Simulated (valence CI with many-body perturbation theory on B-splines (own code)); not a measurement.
## Forbidden lines of Bh³⁴⁺

Computed by valence CI with perturbative core correlation (CI+MBPT): five valence electrons over a frozen Dirac-Fock core [Xe] 4f14, a basis of 7 s, 7 p, 8 d, 6 f, 4 g, 1 h functions for each j, with the one-electron correlation potential Σ1 (screened to all orders), the two-electron term Σ2, the three-electron term Σ3, Breit, model QED; selected single and double excitations, second order for the rest (own B-spline code, finite nucleus).

No measured spectrum was set against this ion. As an estimate, large intervals hold to a few tenths of a per cent, small ones and those within an open d or f shell to about a per cent. The list stops below the first excitations out of the core. Only levels of the ground parity were solved; by the run's estimate the other parity begins above the list, which can be wrong where configurations are misplaced.

Lines 1 to 50 of 120 in falling wavelength, among levels below 116.923 eV, chosen from the decays that carry over 1 % of a level's rate. Wavelengths and rates use the calculated energies. Electric multipoles are in the length gauge, E1 and E2 with the static RPA response of the core. Weak lines are less certain than strong ones. Lines between different terms over intervals too small for the method are left out, as are lines whose strength nearly cancels. The highest levels of a list are the least certain. Branching is blank where the lifetime is uncertain.

Levels are named by their leading jj configuration (3d3/2^4 stands for four electrons in 3d with j = 3/2), which in mixed levels can hold well under half, so a name can repeat and another be missing. Letters in brackets count levels of one name in rising energy.

| λ vac (nm) | Upper | Lower | Type | A (s⁻¹) | Branch % |
| --- | --- | --- | --- | --- | --- |
| 1412 | (5d3/2^3 5d5/2^2) J=11/2 | (5d3/2^3 5d5/2^2) J=7/2 [a] | E2 | 4.99e-07 |  |
| 965.2 | (5d3/2^3 5d5/2^2) J=9/2 | (5d3/2^3 5d5/2^2) J=11/2 | M1 | 8.01e+00 | 2.1 |
| 573.3 | (5d3/2^3 5d5/2^2) J=9/2 | (5d3/2^3 5d5/2^2) J=7/2 [a] | M1 | 4.52e+01 | 11.9 |
| 458.9 | (5d3/2^3 5d5/2^2) J=5/2 [b] | (5d3/2^3 5d5/2^2) J=3/2 [a] | M1 | 6.55e+01 | 1.1 |
| 325.0 | (5d3/2^3 5d5/2^2) J=1/2 | (5d3/2^3 5d5/2^2) J=3/2 [a] | M1 | 5.36e+02 | 36.7 |
| 283.0 | (5d3/2^3 5d5/2^2) J=7/2 [b] | (5d3/2^3 5d5/2^2) J=7/2 [a] | M1 | 7.39e+01 | 1.6 |
| 188.3 | (5d3/2^3 5d5/2^2) J=5/2 [b] | (5d3/2^3 5d5/2^2) J=5/2 [a] | M1 | 9.02e+02 | 15.6 |
| 147.2 | (5d3/2^2 5d5/2^3) J=3/2 [c] | (5d3/2^2 5d5/2^3) J=5/2 [c] | M1 | 1.20e+03 | 1.2 |
| 135.9 | (5d3/2^3 5d5/2^2) J=3/2 [b] | (5d3/2^3 5d5/2^2) J=3/2 [a] | M1 | 6.36e+02 | 3.0 |
| 97.99 | (5d3/2^2 5d5/2^3) J=5/2 [d] | (5d3/2^2 5d5/2^3) J=5/2 [b] | M1 | 1.97e+03 | 1.2 |
| 95.33 | (5d3/2^3 5d5/2^2) J=3/2 [b] | (5d3/2^3 5d5/2^2) J=5/2 [a] | M1 | 4.71e+02 | 2.2 |
| 80.01 | (5d3/2^2 5d5/2^3) J=5/2 [d] | (5d3/2^2 5d5/2^3) J=7/2 [a] | M1 | 1.86e+03 | 1.2 |
| 62.24 | (5d3/2^2 5d5/2^3) J=1/2 [a] | (5d3/2^3 5d5/2^2) J=3/2 [b] | M1 | 2.37e+04 | 6.4 |
| 59.95 | (5d3/2^2 5d5/2^3) J=3/2 [a] | (5d3/2^3 5d5/2^2) J=3/2 [b] | M1 | 1.20e+04 | 2.4 |
| 59.38 | (5d3/2^2 5d5/2^3) J=5/2 [b] | (5d3/2^3 5d5/2^2) J=3/2 [b] | M1 | 1.27e+04 | 4.6 |
| 55.01 | (5d3/2 5d5/2^4) J=11/2 | (5d3/2^2 5d5/2^3) J=9/2 [c] | M1 | 4.74e+03 | 1.2 |
| 52.43 | (5d3/2^2 5d5/2^3) J=5/2 [c] | (5d3/2^3 5d5/2^2) J=3/2 [b] | M1 | 6.92e+04 | 20.4 |
| 51.29 | (5d3/2^2 5d5/2^3) J=9/2 [a] | (5d3/2^3 5d5/2^2) J=7/2 [b] | M1 | 2.73e+04 | 13.8 |
| 50.70 | (5d3/2^2 5d5/2^3) J=7/2 [a] | (5d3/2^3 5d5/2^2) J=5/2 [b] | M1 | 4.73e+04 | 16.0 |
| 50.67 | (5d3/2^2 5d5/2^3) J=5/2 [a] | (5d3/2^3 5d5/2^2) J=3/2 [a] | M1 | 1.33e+04 | 2.6 |
| 49.73 | (5d3/2^2 5d5/2^3) J=5/2 [a] | (5d3/2^3 5d5/2^2) J=7/2 [a] | M1 | 3.16e+04 | 6.1 |
| 49.43 | (5d3/2 5d5/2^4) J=3/2 [a] | (5d3/2^2 5d5/2^3) J=1/2 [b] | M1 | 1.29e+04 | 2.0 |
| 49.15 | (5d3/2^2 5d5/2^3) J=1/2 [a] | (5d3/2^3 5d5/2^2) J=1/2 | M1 | 9.63e+04 | 26.0 |
| 49.08 | (5d3/2^3 5d5/2^2) J=5/2 [a] | (5d3/2^4 5d5/2) J=5/2 | M1 | 2.62e+05 | 100.0 |
| 48.71 | (5d3/2^2 5d5/2^3) J=7/2 [a] | (5d3/2^3 5d5/2^2) J=9/2 | M1 | 6.59e+04 | 22.2 |
| 48.66 | (5d3/2^2 5d5/2^3) J=1/2 [b] | (5d3/2^3 5d5/2^2) J=3/2 [b] | M1 | 9.06e+03 | 3.8 |
| 47.71 | (5d3/2^2 5d5/2^3) J=3/2 [a] | (5d3/2^3 5d5/2^2) J=1/2 | M1 | 2.49e+04 | 5.1 |
| 47.63 | (5d3/2^2 5d5/2^3) J=11/2 | (5d3/2^3 5d5/2^2) J=9/2 | M1 | 2.92e+04 | 14.6 |
| 47.54 | (5d3/2^2 5d5/2^3) J=5/2 [b] | (5d3/2^3 5d5/2^2) J=7/2 [b] | M1 | 3.05e+04 | 11.0 |
| 47.17 | (5d3/2 5d5/2^4) J=7/2 [a] | (5d3/2^2 5d5/2^3) J=5/2 [c] | M1 | 5.02e+04 | 9.5 |
| 46.98 | (5d3/2^2 5d5/2^3) J=9/2 [a] | (5d3/2^3 5d5/2^2) J=9/2 | M1 | 2.56e+03 | 1.3 |
| 46.90 | (5d3/2 5d5/2^4) J=5/2 [a] | (5d3/2^2 5d5/2^3) J=3/2 [a] | M1 | 5.79e+04 | 7.6 |
| 46.68 | (5d3/2 5d5/2^4) J=9/2 | (5d3/2^2 5d5/2^3) J=7/2 [c] | M1 | 3.88e+04 | 10.3 |
| 46.06 | (5d3/2 5d5/2^4) J=3/2 [a] | (5d3/2^2 5d5/2^3) J=5/2 [c] | M1 | 5.29e+04 | 8.1 |
| 45.75 | (5d3/2^2 5d5/2^3) J=3/2 [a] | (5d3/2^3 5d5/2^2) J=5/2 [b] | M1 | 8.48e+04 | 17.3 |
| 45.74 | (5d3/2 5d5/2^4) J=7/2 [a] | (5d3/2^2 5d5/2^3) J=9/2 [b] | M1 | 4.43e+04 | 8.4 |
| 45.42 | (5d3/2^2 5d5/2^3) J=5/2 [b] | (5d3/2^3 5d5/2^2) J=5/2 [b] | M1 | 9.86e+04 | 35.5 |
| 45.39 | (5d3/2^2 5d5/2^3) J=11/2 | (5d3/2^3 5d5/2^2) J=11/2 | M1 | 1.70e+05 | 85.3 |
| 44.90 | (5d3/2^2 5d5/2^3) J=7/2 [a] | (5d3/2^3 5d5/2^2) J=7/2 [a] | M1 | 1.07e+05 | 36.2 |
| 44.80 | (5d3/2^2 5d5/2^3) J=9/2 [a] | (5d3/2^3 5d5/2^2) J=11/2 | M1 | 6.55e+04 | 32.9 |
| 44.61 | (5d3/2 5d5/2^4) J=5/2 [b] | (5d3/2^2 5d5/2^3) J=7/2 [c] | M1 | 2.72e+04 | 6.6 |
| 44.27 | (5d3/2 5d5/2^4) J=11/2 | (5d3/2^2 5d5/2^3) J=9/2 [b] | M1 | 3.90e+04 | 9.5 |
| 44.24 | (5d3/2^2 5d5/2^3) J=9/2 [b] | (5d3/2^3 5d5/2^2) J=7/2 [b] | M1 | 2.88e+04 | 9.1 |
| 43.73 | (5d3/2^2 5d5/2^3) J=5/2 [a] | (5d3/2^3 5d5/2^2) J=5/2 [a] | M1 | 4.67e+05 | 90.9 |
| 43.47 | (5d3/2^2 5d5/2^3) J=7/2 [b] | (5d3/2^3 5d5/2^2) J=7/2 [b] | M1 | 3.35e+04 | 33.8 |
| 43.42 | (5d3/2^2 5d5/2^3) J=9/2 [a] | (5d3/2^3 5d5/2^2) J=7/2 [a] | M1 | 1.03e+05 | 51.6 |
| 43.22 | (5d3/2^3 5d5/2^2) J=7/2 [a] | (5d3/2^4 5d5/2) J=5/2 | M1 | 1.22e+05 | 99.5 |
| 42.98 | (5d3/2^2 5d5/2^3) J=5/2 [c] | (5d3/2^3 5d5/2^2) J=7/2 [b] | M1 | 9.75e+04 | 28.8 |
| 42.71 | (5d3/2^2 5d5/2^3) J=3/2 [b] | (5d3/2^3 5d5/2^2) J=1/2 | M1 | 1.75e+04 | 13.1 |
| 42.69 | (5d3/2^2 5d5/2^3) J=1/2 [a] | (5d3/2^3 5d5/2^2) J=3/2 [a] | M1 | 2.50e+05 | 67.5 |

Run time: the calculation behind this needed 5.2 min (wall time) on one thread of Arm Neoverse V2. The host was shared with other jobs.
